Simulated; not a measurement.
Consider the formal exchange of groups at a Ge–C bond: `C[C](=O)[GeH2][F]` + `CC(O)Cl` → `C[CH](Cl)[GeH2][F]` + acetic acid.

Program: an electronic-structure code. Geometries: PBE0-D4/def2-TZVP. ΔE: electronic, gas phase. CBS: MP2 limit from def2 TZ/QZ plus the TZ coupled-cluster correction, frozen cores. DFT in def2-TZVPP. B3LYP here is the variant with VWN-RPA as its local correlation; programs differ in this. For Ge outer-core shells are correlated without core-valence functions, which leaves a few kJ/mol of doubt a bond. Scalar relativity is left out up to krypton. Each species was taken in one conformer, which may not be the lowest.

```tsv
level	ΔE (kJ/mol)	difference from CCSD(T)/CBS
PBE-D4	-93.1	9.1
r2SCAN-D4	-98.9	3.3
PBE0-D4	-101.0	1.2
B3LYP-D4	-94.2	8.0
ωB97X-V	-101.9	0.3
ωB97M-V	-101.4	0.8
B2PLYP	-98.4	3.8
PBE	-91.9	10.3
r2SCAN	-98.6	3.6
PBE0	-99.9	2.3
B3LYP	-92.1	10.1
HF/def2-TZVPP	-104.8	-2.6
MP2/def2-TZVPP	-108.5	-6.3
SCS-MP2/def2-TZVPP	-103.5	-1.3
CCSD/def2-TZVPP	-102.1	0.1
CCSD(T)/def2-TZVPP	-101.2	1.0
HF/def2-QZVPP	-104.1	-1.9
MP2/def2-QZVPP	-108.8	-6.6
SCS-MP2/def2-QZVPP	-103.8	-1.6
HF/CBS(def2)	-104.0	-1.8
MP2/CBS(def2)	-109.4	-7.2
CCSD/CBS(def2)	-103.1	-0.9
CCSD(T)/CBS	-102.2	0
```

Largest T1 diagnostic among the species: 0.015.

From PBE to PBE0 (25 % exact exchange), in def2-TZVPP and without D4, ΔE moves by −8.0 kJ/mol.

CCSD(T)/CBS has its own doubt, a few kJ/mol and more with outer-core shells, so smaller differences from it don't rank the levels.

Wall-clock times of runs on species here (8 to 11 atoms): PBE-D4/def2-TZVPP single point (4 runs), 1.1 to 4.9 s each; PBE0-D4/def2-TZVP vibrational analysis (3 runs), 43 s to 3.3 min each. They ran on 2 to 4 threads of various AMD EPYC and Arm Neoverse processors (where recorded). Some hosts were shared with other jobs. The program was a development build.
